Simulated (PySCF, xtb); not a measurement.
C₆H₆O, SMILES C(#C)C1=C(C)CO1.

Geometry: r2SCAN-D4/def2-SVP. This is a generated structure with no PubChem entry under its InChIKey; it may be hypothetical.

These are PySCF with IEF-PCM-M06-2X/def2-SVP values and carry that method's errors.

The values are the electrostatic part of the solvation free energy, E(continuum) − E(gas) at the gas-phase geometry, in a cavity of scaled van der Waals radii (PySCF's table); cavitation and dispersion terms are not included. In vacuum the orbital gap is 7.48 eV. The dipole moment in vacuum is 2.07 D.

```csv
solvent,ε,ΔG(elec) (kcal/mol),dipole (D),gap (eV)
water,78.36,-5.6,2.77,7.50
2-propanol,19.26,-5.2,2.72,7.50
dimethylsulfoxide,46.83,-5.5,2.76,7.50
```

For comparison, GFN2-xTB/ALPB(water) (xtb, at the GFN2-xTB geometry, all terms of that model) gives -2.5 kcal/mol.
